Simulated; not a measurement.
System: CH$_{3}$F$_{3}$GeO, net charge 0, singlet state. 
Coordinates optimised at B3LYP-D3(BJ)/def2-TZVP:
```
O
C 1 1.4379
H 2 1.0880 1 106.28
H 2 1.0915 3 109.22 1 -120.00
H 2 1.0915 3 109.22 4 -120.00
Ge 1 1.7327 2 120.82 3 -180.00
F 6 1.7060 1 108.72 2 180.00
F 6 1.7163 7 108.32 1 122.70
F 6 1.7163 7 108.32 8 114.60
```

Basis-set convergence of Hartree-Fock and CCSD(T) correlation energies (hartree) with the program. Valence correlation only, unless marked. No spin-orbit coupling. Frozen are the shells of the preceding noble gas and the d and f shells that filled before the atom's block. No relativistic terms.

```
basis        functions        E(HF)  E(corr, CCSD(T))
-----------  ---------  -----------  ----------------
aug-cc-pVDZ        178  -2488.31836          -1.11189
aug-cc-pVTZ        358  -2488.51233          -1.36810
aug-cc-pVQZ        631  -2488.54696          -1.45532
```

Extrapolating the two largest sets (X = 3 and 4) as X^-3: E(corr) = (64·(-1.45532) - 27·(-1.36810))/37 = -1.5190 Eh, an estimate of the basis-set limit. The largest set recovers 95.8 % of it, the smallest 73.2 %.
